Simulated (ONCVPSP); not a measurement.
Building the ONCV potential for At (Z = 85) (PBEsol, fully relativistic).

ONCVPSP 4.0.1 was run on this input:

```
# ATOM AND REFERENCE CONFIGURATION
# atsym  z   nc   nv     iexc    psfile
  At 85.00   12    3  -116133      upf
#
#   n    l    f
    1    0    2.00
    2    0    2.00
    2    1    6.00
    3    0    2.00
    3    1    6.00
    3    2   10.00
    4    0    2.00
    4    1    6.00
    4    2   10.00
    4    3   14.00
    5    0    2.00
    5    1    6.00
    5    2   10.00
    6    0    2.00
    6    1    4.75
#
# PSEUDOPOTENTIAL AND OPTIMIZATION
# lmax
    2
#
#   l,   rc,      ep,       ncon, nbas, qcut
    0    1.45    0.00    4    8    4.00
    1    2.15    0.00    3    8    3.10
    2    1.75    0.00    3    8    7.70
#
# LOCAL POTENTIAL
# lloc, lpopt,  rc(5),   dvloc0
    4    5    1.10    0.00
#
# VANDERBILT-KLEINMAN-BYLANDER PROJECTORs
# l, nproj, debl
    0    2    0.60
    1    2    1.20
    2    2    2.70
#
# MODEL CORE CHARGE
# icmod, fcfact, rcfact
    3    3.00    1.75
#
# LOG DERIVATIVE ANALYSIS
# epsh1, epsh2, depsh
   -3.00    5.00    0.02
#
# OUTPUT GRID
# rlmax, drl
    6.00    0.01
#
# TEST CONFIGURATIONS
# ncnf
    4
# nvcnf
#   n    l    f
    3
    5    2   10.00
    6    0    2.00
    6    1    5.00
#
    3
    5    2   10.00
    6    0    2.00
    6    1    4.00
#
    3
    5    2   10.00
    6    0    2.00
    6    1    3.00
#
    3
    5    2    9.00
    6    0    2.00
    6    1    5.00
#
```

Command:

```bash
oncvpspr.x < At.dat > At.out
```

Output (shortened: citation, most of the input echo, consistency checks and plot data are left out):

```
ONCVPSP  (Optimized Norm-Conservinng Vanderbilt PSeudopotential)
relativistic version 4.0.1

#   n    l    f        energy (Ha)
    1    0    2.00    -3.5179525D+03
    2    0    2.00    -6.3721671D+02
    2    1    6.00    -5.1719513D+02    -6.1272084D+02
    3    0    2.00    -1.5549232D+02
    3    1    6.00    -1.2288502D+02    -1.4441829D+02
    3    2   10.00    -1.0036512D+02    -1.0489283D+02
    4    0    2.00    -3.6658939D+01
    4    1    6.00    -2.6424721D+01    -3.1805862D+01
    4    2   10.00    -1.7566786D+01    -1.8569910D+01
    4    3   14.00    -7.0887756D+00    -7.3274429D+00
    5    0    2.00    -6.9033047D+00
    5    1    6.00    -4.0699656D+00    -5.1691703D+00
    5    2   10.00    -1.4657473D+00    -1.6098847D+00
    6    0    2.00    -7.8352772D-01
    6    1    4.75    -2.8441300D-01    -3.9778257D-01

Reference configufation results
  iterations    25
  all-electron total energy (Ha)   -2.29215909D+04

Begin loop to  construct optimized pseudo wave functions
and semi-local pseudopoentials for all angular momenta

WARNING wellstate: negative energy specified for n= 7 l=  0
WARNING scattering state with energy  0.25000000
WARNING will be used for the first projector

   Wellstate for l =  0  n =  7 kap= -1
     eigenvalue =   0.2500
     asymptotic potential =   0.7500
     half-point radius =  4.6850

Calculating optimized projector #   1

 for l=   0

    Fraction of norm inside rc  0.204033
    Optimizing pswf for qcut=   4.00 a_B^-1,  ecut=   8.00 Ha

optimize: ERROR ps0norm > uunorm, code will stop
```

The run stopped because the continuity conditions at rc already need more norm inside rc than the all-electron wave has, so norm conservation cannot be met.

The run took about 0.41 s on one core of a shared server CPU.
